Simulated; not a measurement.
The geometry has C3v symmetry (within 0.05 Å) and had no frequency check at the DFT level, so a distortion to lower symmetry isn't ruled out.

Species: adamantane-like cage (HGe)3(tert-butylGe)O6 (charge 0, multiplicity 1).

Calculation: PBE0-D3(BJ)/def2-SVP. No frequencies were computed at this level.

Input:
```yaml
crystal:
  periodic: [false, false, false]
  atoms:
    - { symbol: Ge, position_ang: [-0.115945, -0.116025, -0.115832] }
    - { symbol: Ge, position_ang: [-0.158199, -2.199045, -2.306201] }
    - { symbol: Ge, position_ang: [-2.307834, -0.159277, -2.197235] }
    - { symbol: Ge, position_ang: [-2.197642, -2.307686, -0.156241] }
    - { symbol: O, position_ang: [0.791487, -1.168617, -1.273961] }
    - { symbol: O, position_ang: [-1.274732, 0.790911, -1.168136] }
    - { symbol: O, position_ang: [-1.167725, -1.27413, 0.79257] }
    - { symbol: O, position_ang: [-3.192537, -1.257684, -1.151621] }
    - { symbol: O, position_ang: [-1.152934, -3.193182, -1.254871] }
    - { symbol: O, position_ang: [-1.257347, -1.154742, -3.191532] }
    - { symbol: H, position_ang: [0.672446, -3.023385, -3.216426] }
    - { symbol: H, position_ang: [-3.218559, 0.670977, -3.021419] }
    - { symbol: H, position_ang: [-3.021331, -3.217805, 0.675166] }
    - { symbol: C, position_ang: [1.06747, 1.068005, 1.066557] }
    - { symbol: C, position_ang: [1.753835, 2.071405, 0.157796] }
    - { symbol: C, position_ang: [2.071534, 0.160412, 1.753497] }
    - { symbol: C, position_ang: [0.159548, 1.755121, 2.070203] }
    - { symbol: H, position_ang: [2.392113, 2.726113, 0.749442] }
    - { symbol: H, position_ang: [2.36704, 1.557386, -0.580252] }
    - { symbol: H, position_ang: [1.015225, 2.677893, -0.363253] }
    - { symbol: H, position_ang: [2.678275, -0.360806, 1.015214] }
    - { symbol: H, position_ang: [1.558062, -0.577501, 2.367322] }
    - { symbol: H, position_ang: [2.725933, 0.752965, 2.39125] }
    - { symbol: H, position_ang: [-0.361117, 1.016963, 2.677571] }
    - { symbol: H, position_ang: [-0.578827, 2.36807, 1.556348] }
    - { symbol: H, position_ang: [0.751761, 2.393762, 2.724042] }
basis:
  gaussian: { orbitals: def2-svp }
hamiltonian:
  xc: pbe0
  dispersion: d3bj
relax:
  max_steps: 150
```

Output:

```
Functional definition: PBE0
3508 factors; integrals over basis functions are off by at most 2.1e-4 eV
mean field evaluation 1: about -242592.2942 eV, gradient 1.2e2 eV
mean field evaluation 2: about -242562.1514 eV, gradient 1.8e2 eV
mean field evaluation 4: about -242619.6345 eV, gradient 4.9e0 eV
mean field evaluation 8: about -242619.7571 eV, gradient 1.4e-1 eV
mean field evaluation 16: about -242619.7571 eV, gradient 2.8e-5 eV
mean field -242619.75714666 eV, -8916.1116215617 hartree, gradient 2.8e-5 eV, S^2 0.000000; 0 other end points of the search recorded, 0 dependent functions left out
reference -242619.75719166 eV, -8916.1116232155 hartree; 106, 106 occupied and 222, 222 virtual orbitals, 3508 factors
relax step   1: F+E_penalty+E_count = -242620.64721756 eV  Δ(F+E_penalty+E_count) = +0.000e0 eV  max|allowed force component| = 9.520e-1 eV/Å  Δτ_max = 0.0000 Å  (29 SCF iters, accepted)
these checks for a lower state are left out or cut short: starts, cluster_reference, orbital_swaps, neighbouring_geometries, increment
3508 factors; integrals over basis functions are off by at most 2.3e-4 eV
mean field -242620.03193463 eV, -8916.1217198336 hartree, gradient 1.1e-5 eV, S^2 0.000000; 0 other end points of the search recorded, 0 dependent functions left out
reference -242620.03197949 eV, -8916.1217214822 hartree; 106, 106 occupied and 222, 222 virtual orbitals, 3508 factors
relax step   2: F+E_penalty+E_count = -242620.92568970 eV  Δ(F+E_penalty+E_count) = -2.785e-1 eV  max|allowed force component| = 5.035e-1 eV/Å  Δτ_max = 0.0738 Å  (32 SCF iters, accepted)
these checks for a lower state are left out or cut short: starts, cluster_reference, orbital_swaps, neighbouring_geometries, increment
3508 factors; integrals over basis functions are off by at most 2.4e-4 eV
mean field -242620.06481876 eV, -8916.1229283030 hartree, gradient 2.7e-5 eV, S^2 0.000000; 0 other end points of the search recorded, 0 dependent functions left out
reference -242620.06486358 eV, -8916.1229299499 hartree; 106, 106 occupied and 222, 222 virtual orbitals, 3508 factors
relax step   3: F+E_penalty+E_count = -242620.95884548 eV  Δ(F+E_penalty+E_count) = -3.316e-2 eV  max|allowed force component| = 1.156e-1 eV/Å  Δτ_max = 0.0391 Å  (31 SCF iters, accepted)
these checks for a lower state are left out or cut short: starts, cluster_reference, orbital_swaps, neighbouring_geometries, increment
3508 factors; integrals over basis functions are off by at most 2.4e-4 eV
mean field evaluation 32: about -242620.0006 eV, gradient 9.2e-1 eV
mean field -242620.06611206 eV, -8916.1229758308 hartree, gradient 2.4e-5 eV, S^2 0.000000; 0 other end points of the search recorded, 0 dependent functions left out
reference -242620.06615685 eV, -8916.1229774767 hartree; 106, 106 occupied and 222, 222 virtual orbitals, 3508 factors
relax step   4: F+E_penalty+E_count = -242620.96042760 eV  Δ(F+E_penalty+E_count) = -1.582e-3 eV  max|allowed force component| = 1.340e-2 eV/Å  Δτ_max = 0.0086 Å  (32 SCF iters, accepted)
these checks for a lower state are left out or cut short: starts, cluster_reference, orbital_swaps, neighbouring_geometries, increment
3508 factors; integrals over basis functions are off by at most 2.4e-4 eV
mean field -242620.06653185 eV, -8916.1229912580 hartree, gradient 1.2e-5 eV, S^2 0.000000; 0 other end points of the search recorded, 0 dependent functions left out
reference -242620.06657664 eV, -8916.1229929037 hartree; 106, 106 occupied and 222, 222 virtual orbitals, 3508 factors
relax step   5: F+E_penalty+E_count = -242620.96060403 eV  Δ(F+E_penalty+E_count) = -1.764e-4 eV  max|allowed force component| = 6.185e-3 eV/Å  Δτ_max = 0.0063 Å  (25 SCF iters, accepted)
these checks for a lower state are left out or cut short: starts, cluster_reference, orbital_swaps, neighbouring_geometries, increment
3508 factors; integrals over basis functions are off by at most 2.4e-4 eV
mean field -242620.06697057 eV, -8916.1230073804 hartree, gradient 2.4e-5 eV, S^2 0.000000; 0 other end points of the search recorded, 0 dependent functions left out
reference -242620.06701533 eV, -8916.1230090255 hartree; 106, 106 occupied and 222, 222 virtual orbitals, 3508 factors
relax step   6: F+E_penalty+E_count = -242620.96088267 eV  Δ(F+E_penalty+E_count) = -2.786e-4 eV  max|allowed force component| = 1.302e-2 eV/Å  Δτ_max = 0.0196 Å  (31 SCF iters, accepted)
these checks for a lower state are left out or cut short: starts, cluster_reference, orbital_swaps, neighbouring_geometries, increment
3508 factors; integrals over basis functions are off by at most 2.4e-4 eV
mean field -242620.06749358 eV, -8916.1230266009 hartree, gradient 2.4e-5 eV, S^2 0.000000; 0 other end points of the search recorded, 0 dependent functions left out
reference -242620.06753831 eV, -8916.1230282445 hartree; 106, 106 occupied and 222, 222 virtual orbitals, 3508 factors
relax step   7: F+E_penalty+E_count = -242620.96128138 eV  Δ(F+E_penalty+E_count) = -3.987e-4 eV  max|allowed force component| = 2.466e-2 eV/Å  Δτ_max = 0.0425 Å  (30 SCF iters, accepted)
these checks for a lower state are left out or cut short: starts, cluster_reference, orbital_swaps, neighbouring_geometries, increment
3508 factors; integrals over basis functions are off by at most 2.4e-4 eV
mean field evaluation 64: about -242620.0677 eV, gradient 2.3e-5 eV
mean field -242620.06769318 eV, -8916.1230339357 hartree, gradient 2.3e-5 eV, S^2 0.000000; 0 other end points of the search recorded, 0 dependent functions left out
reference -242620.06773788 eV, -8916.1230355786 hartree; 106, 106 occupied and 222, 222 virtual orbitals, 3508 factors
relax step   8: F+E_penalty+E_count = -242620.96151601 eV  Δ(F+E_penalty+E_count) = -2.346e-4 eV  max|allowed force component| = 2.491e-2 eV/Å  Δτ_max = 0.0339 Å  (30 SCF iters, accepted)
these checks for a lower state are left out or cut short: starts, cluster_reference, orbital_swaps, neighbouring_geometries, increment
3508 factors; integrals over basis functions are off by at most 2.4e-4 eV
mean field -242620.06767825 eV, -8916.1230333871 hartree, gradient 2.4e-5 eV, S^2 0.000000; 0 other end points of the search recorded, 0 dependent functions left out
reference -242620.06772294 eV, -8916.1230350294 hartree; 106, 106 occupied and 222, 222 virtual orbitals, 3508 factors
relax step   9: F+E_penalty+E_count = -242620.96163687 eV  Δ(F+E_penalty+E_count) = -1.209e-4 eV  max|allowed force component| = 1.695e-2 eV/Å  Δτ_max = 0.0194 Å  (31 SCF iters, accepted)
these checks for a lower state are left out or cut short: starts, cluster_reference, orbital_swaps, neighbouring_geometries, increment
3508 factors; integrals over basis functions are off by at most 2.4e-4 eV
mean field -242620.06758968 eV, -8916.1230301322 hartree, gradient 2.6e-5 eV, S^2 0.000000; 0 other end points of the search recorded, 0 dependent functions left out
reference -242620.06763436 eV, -8916.1230317742 hartree; 106, 106 occupied and 222, 222 virtual orbitals, 3508 factors
relax step  10: F+E_penalty+E_count = -242620.96168704 eV  Δ(F+E_penalty+E_count) = -5.017e-5 eV  max|allowed force component| = 7.061e-3 eV/Å  Δτ_max = 0.0091 Å  (24 SCF iters, accepted)
3508 factors; integrals over basis functions are off by at most 2.4e-4 eV
mean field evaluation 96: about -242620.0676 eV, gradient 3.4e-5 eV
mean field -242620.06758967 eV, -8916.1230301322 hartree, gradient 2.6e-5 eV, S^2 0.000000; 1 other end points of the search recorded, 0 dependent functions left out
reference -242620.06763436 eV, -8916.1230317742 hartree; 106, 106 occupied and 222, 222 virtual orbitals, 3508 factors
Total energy: -242620.96173172 eV, -8916.1558892463 hartree
Atom 0 at    -0.093945    -0.093294    -0.093882 Å, force    -0.003180    -0.003291    -0.002999 eV/Å
Atom 1 at    -0.110217    -2.128803    -2.353639 Å, force    -0.003482    -0.000719    -0.001444 eV/Å
Atom 2 at    -2.355589    -0.111744    -2.127225 Å, force    -0.001416    -0.003415    -0.000699 eV/Å
Atom 3 at    -2.127181    -2.355118    -0.108155 Å, force    -0.000809    -0.001476    -0.003556 eV/Å
Atom 4 at     0.825504    -1.067874    -1.280875 Å, force    -0.002093     0.002233     0.002860 eV/Å
Atom 5 at    -1.281846     0.825143    -1.068277 Å, force     0.002786    -0.002078     0.002239 eV/Å
Atom 6 at    -1.067463    -1.280353     0.826623 Å, force     0.002351     0.002917    -0.002125 eV/Å
Atom 7 at    -3.176449    -1.286511    -1.070849 Å, force     0.003800     0.000597    -0.000897 eV/Å
Atom 8 at    -1.071818    -3.177066    -1.283070 Å, force    -0.000918     0.003781     0.000601 eV/Å
Atom 9 at    -1.285999    -1.074367    -3.175541 Å, force     0.000633    -0.000914     0.003760 eV/Å
Atom 10 at     0.753987    -2.914127    -3.323929 Å, force    -0.000725     0.000984     0.001039 eV/Å
Atom 11 at    -3.326665     0.751642    -2.912473 Å, force     0.001061    -0.000718     0.000974 eV/Å
Atom 12 at    -2.911583    -3.325392     0.756901 Å, force     0.000970     0.001052    -0.000742 eV/Å
Atom 13 at     1.025724     1.026565     1.024856 Å, force     0.007030     0.006974     0.007061 eV/Å
Atom 14 at     1.791074     1.981652     0.108015 Å, force    -0.005700    -0.006767     0.004377 eV/Å
Atom 15 at     1.981206     0.110041     1.790135 Å, force    -0.006889     0.004609    -0.005785 eV/Å
Atom 16 at     0.109524     1.792185     1.980343 Å, force     0.004377    -0.005716    -0.006900 eV/Å
Atom 17 at     2.440870     2.636584     0.713553 Å, force    -0.000153    -0.000247    -0.000126 eV/Å
Atom 18 at     2.430378     1.436609    -0.603448 Å, force    -0.002114     0.001566     0.001719 eV/Å
Atom 19 at     1.108835     2.624112    -0.469706 Å, force     0.002006    -0.002115     0.001420 eV/Å
Atom 20 at     2.623394    -0.467765     1.107721 Å, force    -0.002005     0.001336     0.002028 eV/Å
Atom 21 at     1.436486    -0.601321     2.429822 Å, force     0.001599     0.001720    -0.002061 eV/Å
Atom 22 at     2.636360     0.715831     2.439468 Å, force    -0.000220    -0.000122    -0.000095 eV/Å
Atom 23 at    -0.468276     1.110016     2.622801 Å, force     0.001457     0.002045    -0.002063 eV/Å
Atom 24 at    -0.601838     2.431861     1.435607 Å, force     0.001747    -0.002136     0.001650 eV/Å
Atom 25 at     0.715526     2.441592     2.635223 Å, force    -0.000114    -0.000099    -0.000238 eV/Å
Dipole moment:     0.185811     0.185843     0.185635 e Å
```

Cost: very roughly 15 core-minutes.
